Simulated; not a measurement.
Results of a calculation; reference values are marked as such.
Pu+, 93 electrons, occupied as [Rn] 5f6 7s1. Code: a radial shooting solver on a logarithmic mesh with Libxc functionals. Model: scalar-relativistic Kohn-Sham, LDA (Slater exchange, Perdew-Zunger correlation), spin-polarised, spherical densities, finite nucleus; open shells are filled with parallel spins first (spin-orbit coupling, left out, can overturn this in heavy ions); Fermi nuclear charge, rms radius 5.8948 fm.

Unscreened Slater integrals over Kohn-Sham orbitals (eV). They are taken over the spin-up orbitals.

\begin{tabular}{lr}
integral & value \\ \hline
F0(5f,5f) & 18.002 \\
F2(5f,5f) & 8.7032 \\
F4(5f,5f) & 5.6013 \\
F6(5f,5f) & 4.0833 \\
F0(5f,7s) & 8.3087 \\
G3(5f,7s) & 0.62189 \\
F0(5f,6p) & 15.209 \\
F2(5f,6p) & 6.9147 \\
G2(5f,6p) & 4.9584 \\
G4(5f,6p) & 3.5748 \\
F0(5f,6s) & 17.477 \\
G3(5f,6s) & 5.7230 \\
F0(7s,7s) & 6.6528 \\
F0(7s,6p) & 8.1085 \\
G1(7s,6p) & 0.84942 \\
F0(7s,6s) & 8.3070 \\
G0(7s,6s) & 0.33452 \\
F0(6p,6p) & 13.873 \\
F2(6p,6p) & 7.5520 \\
F0(6p,6s) & 15.239 \\
G1(6p,6s) & 9.3884 \\
F0(6s,6s) & 17.306 \\
\end{tabular}

Derived for the open shells (J is the average intra-shell exchange parameter used in DFT+U). 5f: F4/F2 = 0.644, F6/F2 = 0.469, J = (286 F2 + 195 F4 + 250 F6)/6435 = 0.7152 eV.

Timing: the run behind this took 0.32 s (wall time) on one thread (processor not recorded).
